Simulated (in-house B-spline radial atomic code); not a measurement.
# RPA and G0W0 on Hartree-Fock: Bk V (Bk4+)

Configuration [Rn] 5f7, highest spin, mean-field start Hartree-Fock. Computed with a B-spline radial code for spherical atoms: all electrons, scalar-relativistic (spin-free one-electron X2C), finite nucleus, each spin shell either full or empty, empty states to l = 9 with an (l + 1/2)⁻⁴ tail; G0W0 by contour deformation at full frequency.

Without the two-electron picture change, the correlation of inner shells comes somewhat too large for so heavy an element.

Command:
```bash
python run_gw.py task.json out
```
Settings (radii: box in bohr, nucleus in fm):
```
Z                        97
electrons                93
configuration            [Rn] 5f7
hamiltonian              x2c
method                   hf
lmax                     9
rms_radius               5.81532
spin_polarised           True
box_radius               11.96
intervals                67
```

Run time, properties included: 17 s on 1 thread of Arm Neoverse N1 (shared host).

Energies (hartree):

```csv
term,value
mean-field total,-32076.50892
Hartree-Fock functional on these orbitals,-32076.50892
direct second order,-9.1883
second-order exchange,2.2852
SOSEX correction,2.178
```

Q: What is the RPA correlation energy, and what remains with SOSEX?

A: RPA gives -8.2626 hartree (-2.42 eV per electron); RPA + SOSEX gives -6.0846, and the second-order doubles (MP2) -6.903 hartree. SOSEX takes back 26 % of the RPA value.

Quasi-particle levels (eV):

```tsv
level	occupied	mean field	Σx - vxc	Σc	QP weight	G0W0
5f up	yes	-58.18	0.00	?	?	?
6p down	yes	-68.60	0.00	-1.31	0.968	-69.91
6p up	yes	-73.38	0.00	-0.43	0.960	-73.81
5f down	no	-30.46	0.00	-5.04	0.963	-35.50
```

G0W0 = mean field + (Σx - vxc) + Σc, with Σc (partial-wave tail included) taken at the quasi-particle energy. Only the outer levels were computed. Levels of low weight are left out.

Q: Where does G0W0 put 5f up?

A: At -57.99 eV, with Σc = 0.19 eV and a quasi-particle weight of 0.958. The tabulated removal energy is 56 ± 1.9 eV (NIST, tabulated theory); the calculation leaves out spin-orbit coupling, Breit and QED terms, and what these don't explain is the method's own error.
